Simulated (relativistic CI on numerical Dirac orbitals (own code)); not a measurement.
Method of calculation: Dirac-Coulomb-Breit CI, orbitals from a KLI potential per configuration, a model potential for QED, unscaled Slater integrals (own radial code, finite nucleus).

The strongest absorption lines from the ground level of an ion, among the configurations computed and to levels below about 35200 eV (vacuum wavelength in nm, gf): 0.03525 (0.2), 0.04269 (0.11), 0.04359 (0.8), 0.04619 (0.43), 0.04660 (0.28), 0.06076 (2.2), 0.06237 (0.17), 0.07320 (0.26).

(1) Which ion is it?
A. Pa81+
B. Mc105+
C. Bh97+
D. Es89+

## Answers

(1) C. Bh97+ has 10 electrons and the ground level 2s2 2p6 1S_0; the strongest line goes to 2s2 2p5 3d 1P°_1. The pattern of lines fixes the number of electrons, and along that sequence the line energies rise steadily with the charge (about as its square where n changes within one kind of shell, about linearly where n is kept but much faster in heavy ions where fine structure, which grows about as Z⁴, sets the gap, and irregularly where shells cross), which fixes Z. Configurations outside the model, such as inner-shell arrays, can give stronger lines. At this charge energies of transitions that change n are usually good to better than 1 %, and those within a shell (Δn = 0) to a few per cent.

LS names give the leading component of a level, which can be under half, so a name can repeat, a term be missing and a line seem to break the LS rules.

Cost: the calculation behind this took 0.59 s on one thread (processor not recorded).
